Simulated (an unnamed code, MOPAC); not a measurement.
(HSiO1.5)8 cage, 4-membered prism, neutral singlet in the gas phase. 

Cartesian coordinates (Å):
```xyz
28

Si     2.2557     0.0000     1.5950
Si     0.0000     2.2557     1.5950
Si    -2.2557     0.0000     1.5950
Si     0.0000    -2.2557     1.5950
Si     2.2557     0.0000    -1.5950
Si     0.0000     2.2557    -1.5950
Si    -2.2557     0.0000    -1.5950
Si     0.0000    -2.2557    -1.5950
O      1.3592     1.3592     1.9222
O      1.3592    -1.3592     1.9222
O      2.7184     0.0000     0.0000
O     -1.3592     1.3592     1.9222
O      0.0000     2.7184     0.0000
O     -1.3592    -1.3592     1.9222
O     -2.7184     0.0000     0.0000
O      0.0000    -2.7184     0.0000
O      1.3592     1.3592    -1.9222
O      1.3592    -1.3592    -1.9222
O     -1.3592     1.3592    -1.9222
O     -1.3592    -1.3592    -1.9222
H      3.4641     0.0000     2.4495
H      0.0000     3.4641     2.4495
H     -3.4641     0.0000     2.4495
H      0.0000    -3.4641     2.4495
H      3.4641     0.0000    -2.4495
H      0.0000     3.4641    -2.4495
H     -3.4641     0.0000    -2.4495
H      0.0000    -3.4641    -2.4495
```
Charge 0, multiplicity 1.

All levels are single points at this geometry (PBE-D3(BJ)/def2-SVP); Pople sets use spherical d functions. Orbital energies aren't observables, and empty levels follow the basis.

PBE0-D3(BJ)/def2-SVP in the unnamed code gives gap (eV) = 9.39.

### Question
Estimate the gap (eV) from each of these levels: PBE-D3(BJ)/def2-SVP in the unnamed code; AM1 in MOPAC; PM3 in MOPAC; PM6 in MOPAC; PM7 in MOPAC.

### Answer

```json
[
 {"level": "PBE-D3(BJ)/def2-SVP in the unnamed code", "gap (eV)": "6.83"},
 {"level": "AM1 in MOPAC", "gap (eV)": "11.87"},
 {"level": "PM3 in MOPAC", "gap (eV)": "9.94"},
 {"level": "PM6 in MOPAC", "gap (eV)": "11.41"},
 {"level": "PM7 in MOPAC", "gap (eV)": "11.02"}
]
```
